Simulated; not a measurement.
Al(Cl)3(OH2) (AlCl3H2O), SMILES O.[Cl][Al]([Cl])[Cl] (of its parts, which are bonded in the computed structure), neutral, multiplicity 1.

Coordinates come from a B3LYP-D3(BJ)/def2-SVP optimisation. The structure was generated by enumeration; whether it is a known compound was not checked.

Two levels are set side by side: PBE/def2-SVPD and CAM-B3LYP/def2-SVPD. Energy differences of separate SCF runs at the same geometry; the states with an electron removed or added have multiplicity 2 and 2. Differences are taken from unrounded values.

```json
[
 {"quantity": "vertical ionisation energy (eV)", "CAM-B3LYP": "11.17", "PBE": "10.28", "PBE minus CAM-B3LYP": "-0.89"},
 {"quantity": "vertical singlet–triplet gap (eV)", "CAM-B3LYP": "7.20", "PBE": "5.99", "PBE minus CAM-B3LYP": "-1.21"}
]
```
